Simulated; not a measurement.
Results of a calculation; reference values are marked as such.
These are the eigenvalues of the occupied orbitals of an atom or ion with whole-number occupations (eV). Code: a radial shooting solver on a logarithmic mesh with Libxc functionals. Model: scalar-relativistic Kohn-Sham, BLYP, spin-polarised, spherical densities, point nucleus.

| orbital | eigenvalue |
|---|---|
| 1s | -119453.7 |
| 2s | -22601.25 |
| 2p | -18727.21 |
| 3s | -5886.693 |
| 3p | -4814.883 |
| 3d | -3904.421 |
| 4s | -1667.002 |
| 4p | -1316.979 |
| 4d | -971.4571 |
| 4f | -607.4847 |
| 5s | -531.9438 |
| 5p | -421.2816 |
| 5d | -305.0540 |
| 6s | -229.7331 |

Which element is it, and in what charge state? The configuration may be excited. Open shells, if any, are filled with parallel spins first.

Answer. Z = 93, neptunium, charge +13: Np13+ in [Hg]. The list shows which subshells hold electrons but not how many an open one holds; the 1s level, -4389.8 hartree, gives Z - s = 93.7 by -(Z - s)^2/2, which with screening and relativity narrows Z to a few neighbours, and the depths of the outer levels then fix element, charge and occupations together.

Cost: the run behind this took 0.43 s on one thread (processor not recorded).
